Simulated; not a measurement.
Rn XLVII, configuration [Kr] 4d4.

Calculated with a radial shooting solver on a logarithmic mesh with Libxc functionals: Dirac Kohn-Sham, PBE, spin-unpolarised, spherical densities, finite nucleus; open shells fill j = l - 1/2 first; Fermi nuclear charge, rms radius 5.6915 fm.

Energy parts (eV):
part                       energy
total                  -603399.26
kinetic                 722098.70
electron-nucleus      -1444404.93
Hartree                 127967.82
exchange-correlation     -9060.85

Orbitals (lengths in bohr, moments of r in powers of bohr):
orbital  occ.  eigenvalue (eV)      <r>  <1/r>       <r^4>
1s1/2       2        -100596.0  0.01505  109.2   2.788e-07
2s1/2       2        -20136.29  0.06251  27.25  0.00003899
2p1/2       2        -19469.73  0.05101  27.21  0.00002269
2p3/2       4        -16718.08  0.06042  21.09  0.00003877
3s1/2       2        -6568.038   0.1610  10.09    0.001333
3p1/2       2        -6270.155   0.1516  9.993    0.001138
3p3/2       4        -5632.185   0.1679  8.395    0.001656
3d3/2       4        -5154.904   0.1452  8.276    0.001052
3d5/2       6        -5020.484   0.1501  7.933    0.001173
4s1/2       2        -2978.377   0.3274  4.739     0.02033
4p1/2       2        -2846.615   0.3231  4.661     0.01994
4p3/2       4        -2643.606   0.3478  4.117     0.02641
4d3/2       4        -2436.525   0.3354  3.994     0.02429
4d5/2       0        -2394.154   0.3422  3.878     0.02615

The highest occupied level is 4d3/2 at -2436.5 eV. The electron density at the nucleus is 3.762e+06 e/bohr^3. The density falls to 0.001 e/bohr^3 at r = 0.92 bohr. Summed over all electrons, <r^2> = 2.076 bohr^2, which gives a Langevin (diamagnetic) susceptibility term of -1.64 x 10^-6 cm^3/mol.

Time and hardware: the run behind this took 0.09 s of wall time on one thread (processor not recorded).
